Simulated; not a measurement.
`C[O][Sc]([Cl])[Cl]` + `[OH][Zn][O][SiH3]` → `C[O][Zn][O][SiH3]` + `[OH][Sc]([Cl])[Cl]`  (substitution at a C–O bond)

Computed with an electronic-structure code on PBE0-D4/def2-TZVP structures; ΔE is electronic, products minus reactants. CCSD(T)/CBS adds triple-zeta CCSD(T) − MP2 to the extrapolated MP2 energy (def2 sets, frozen cores). DFT in def2-TZVPP. For Sc outer-core shells are correlated without core-valence functions, which leaves a few kJ/mol of doubt a bond. Scalar relativity is left out up to krypton. Each species was taken in one conformer, which may not be the lowest.

Problem. Is it downhill or uphill in electronic energy at CCSD(T)/CBS, and by how much? (An estimate is asked.)

Solution. The calculation gave: Uphill: ΔE = +5.6 kcal/mol.

Problem. What do these levels give: r2SCAN-D4, B2PLYP, PBE0, r2SCAN0, SCS-MP2/def2-TZVPP, MP2/CBS(def2)? (Estimate.)

Solution. The program gave: r2SCAN-D4 5.2, B2PLYP 5.5, PBE0 5.1, r2SCAN0 4.9, SCS-MP2/def2-TZVPP 5.4, MP2/CBS(def2) 6.0 kcal/mol.

Largest T1 diagnostic among the species: 0.016.

Leaving LDA and LC-ωPBE aside and taking each functional with its dispersion term where it has one, the values, not all of them listed here, spread over 0.8 kcal/mol, from ωB97M-V to PBE-D4. In def2-TZVPP, CCSD(T) changes the Hartree–Fock value by +1.4 kcal/mol (the triples alone add +0.4 kcal/mol) and MP2 by +1.8 kcal/mol.

Wall-clock times of runs on species here (5 to 11 atoms): LC-wPBE/def2-TZVPP single point (4 runs), 0.85 to 3.5 s each on 2 to 4 threads, plus one NVIDIA H100 GPU for one of the runs; CCSD(T)/def2-TZVPP single point (2 runs), 16 s to 4.2 min each on 4 threads. They ran on various AMD EPYC and Arm Neoverse processors (where recorded). Some hosts and some GPUs were shared with other jobs. The program was a development build.
